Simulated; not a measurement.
Ra83+, configuration [He] 2s2 2p1 (the NIST ground configuration). All-electron calculation, scalar-relativistic Kohn-Sham, PBE, spin-polarised, spherical densities, finite nucleus; open shells are filled with parallel spins first (spin-orbit coupling, left out, can overturn this in heavy ions); Fermi nuclear charge, rms radius 5.7211 fm. Program: a radial shooting solver on a logarithmic mesh with Libxc functionals.

Normalised radial functions P(r) = r R(r), r in bohr:

| r | 1s up | 1s down |
|---|---|---|
| 0.001319 | 3.2715 | 3.2722 |
| 0.001585 | 3.6819 | 3.6826 |
| 0.001921 | 4.1437 | 4.1445 |
| 0.002309 | 4.6133 | 4.6142 |
| 0.002775 | 5.1007 | 5.1017 |
| 0.003362 | 5.6144 | 5.6154 |
| 0.004042 | 6.0925 | 6.0937 |
| 0.004858 | 6.5324 | 6.5336 |
| 0.005886 | 6.9178 | 6.9189 |
| 0.007075 | 7.1795 | 7.1806 |
| 0.008505 | 7.2964 | 7.2973 |
| 0.01031 | 7.2232 | 7.2239 |
| 0.01239 | 6.9347 | 6.9352 |
| 0.01489 | 6.4183 | 6.4184 |
| 0.01804 | 5.6483 | 5.6481 |
| 0.02169 | 4.7331 | 4.7325 |
| 0.02607 | 3.7204 | 3.7195 |
| 0.03158 | 2.6657 | 2.6645 |
| 0.03796 | 1.7615 | 1.7604 |
| 0.04563 | 1.0409 | 1.0401 |
| 0.05529 | 0.5207 | 0.5202 |
| 0.06646 | 0.2271 | 0.2269 |
| 0.07989 | 0.0815 | 0.0814 |
| 0.0968 | 0.0217 | 0.0217 |
| 0.1164 | 0.0046 | 0.0046 |
| 0.1399 | 0.0007 | 0.0007 |
| 0.1695 | 0.0001 | 0.0001 |
| 0.2037 | 0.0000 | 0.0000 |

1s up: eigenvalue -114950 eV, 0 radial nodes, <r> = 0.0145 bohr, 90 % of the charge inside 0.0268 bohr. 1s down: eigenvalue -114924 eV, 0 radial nodes, <r> = 0.0145 bohr, 90 % of the charge inside 0.0268 bohr.

The calculation behind this took 0.07 s of wall time on one thread (processor not recorded).
